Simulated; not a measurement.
Reactions of F2H2O2Zr (`[OH][Zr]([OH])([F])[F]`).

Computed with an electronic-structure code on PBE0-D4/def2-TZVP structures; ΔE is electronic, products minus reactants. CCSD(T)/CBS is the MP2 limit (def2-TZVPP, def2-QZVPP) plus CCSD(T) − MP2 in def2-TZVPP, frozen cores. This one scheme is used for every species. DFT in def2-TZVPP. Elements past krypton have def2 core potentials. For Br, I, Sc, Zr outer-core shells are correlated without core-valence functions, which leaves a few kJ/mol of doubt a bond. Scalar relativity is left out up to krypton. One conformer a species, not always the lowest.

```json
{"reaction": "`[OH][Zr]([OH])([F])[F]` + `CCCBr` → `[OH][Zr]([F])([F])[Br]` + `CCCO`", "ωB97M-V (eV)": "0.04", "CCSD/CBS(def2) (eV)": "0.07", "B2PLYP (eV)": "0.04"}
{"reaction": "`[OH][Zr]([OH])([F])[F]` + `B[Si](F)(F)F` → `[OH][Zr]([F])([F])[F]` + `B[Si](O)(F)F`", "ωB97M-V (eV)": "-0.13", "CCSD/CBS(def2) (eV)": "-0.07", "B2PLYP (eV)": "-0.11"}
{"reaction": "`[OH][Zr]([OH])([F])[F]` + `N=C(S)I` → `[OH][Zr]([OH])([F])[I]` + `N=C(F)S`", "ωB97M-V (eV)": "0.20", "CCSD/CBS(def2) (eV)": "0.28", "B2PLYP (eV)": "0.26"}
{"reaction": "`[OH][Zr]([OH])([F])[F]` + `CC(C)[O][AlH2]` → `[CH3][Zr]([OH])([F])[F]` + `CC(O)[O][AlH2]`", "ωB97M-V (eV)": "1.83", "CCSD/CBS(def2) (eV)": "1.88", "B2PLYP (eV)": "1.87"}
{"reaction": "`[OH][Zr]([OH])([F])[F]` + `[CH3][Sc]([CH3])[NH2]` → `[NH2][Zr]([OH])([F])[F]` + `[CH3][Sc]([CH3])[OH]`", "ωB97M-V (eV)": "-0.04", "CCSD/CBS(def2) (eV)": "-0.06", "B2PLYP (eV)": "-0.05"}
{"reaction": "`[OH][Zr]([OH])([F])[F]` + `CCCBS` → `[OH][Zr]([F])([F])[SH]` + `CCCBO`", "ωB97M-V (eV)": "-0.09", "CCSD/CBS(def2) (eV)": "-0.07", "B2PLYP (eV)": "-0.11"}
{"reaction": "`[OH][Zr]([OH])([F])[F]` + `N[SiH](Cl)Br` → `[OH][Zr]([F])([F])[Br]` + `N[SiH](O)Cl`", "ωB97M-V (eV)": "-0.48", "CCSD/CBS(def2) (eV)": "-0.49", "B2PLYP (eV)": "-0.53"}
{"reaction": "`[OH][Zr]([OH])([F])[F]` + `N[SiH]1OCO1` → `[NH2][Zr]([OH])([F])[F]` + `O[SiH]1OCO1`", "ωB97M-V (eV)": "0.31", "CCSD/CBS(def2) (eV)": "0.30", "B2PLYP (eV)": "0.30"}
{"reaction": "`[OH][Zr]([OH])([F])[F]` + `CC[SiH2]F` → `[OH][Zr]([F])([F])[F]` + `CC[SiH2]O`", "ωB97M-V (eV)": "-0.02", "CCSD/CBS(def2) (eV)": "0.04", "B2PLYP (eV)": "-0.01"}
{"reaction": "`[OH][Zr]([OH])([F])[F]` + `CCC(C)(C)C` → `[CH3][Zr]([OH])([F])[F]` + `CC(C)(C)CO`", "ωB97M-V (eV)": "2.15", "CCSD/CBS(def2) (eV)": "2.19", "B2PLYP (eV)": "2.18"}
```

Question: Give the CCSD(T)/CBS values in the same order. (Best estimate.)

Answer: the program gave: 0.08, -0.07, 0.31, 1.87, -0.06, -0.07, -0.49, 0.30, 0.02, 2.18 eV.

Largest T1 diagnostic: 0.017, for `[OH][Zr]([F])([F])[SH]`.

Wall times of runs on species here (6 to 20 atoms): PBE0-D4/def2-TZVPP single point (27 runs), 1.2 to 7 s each on 2 to 4 threads, plus one NVIDIA H100 GPU for 2 of the runs; wB97M-V/def2-TZVPP single point (27 runs), 3.9 to 24 s each on 2 to 4 threads, plus one NVIDIA H100 GPU for 2 of the runs; CCSD(T)/def2-QZVPP single point, 43 s on one NVIDIA H100 GPU, with 2 threads; CCSD(T)/def2-TZVPP single point (27 runs), 3.7 s to 5.2 min each on 2 to 4 threads, plus one NVIDIA H100 GPU for 4 of the runs. They ran on various AMD EPYC, Arm Neoverse and Intel Xeon processors (where recorded). Some hosts and some GPUs were shared, and the program was a development build.
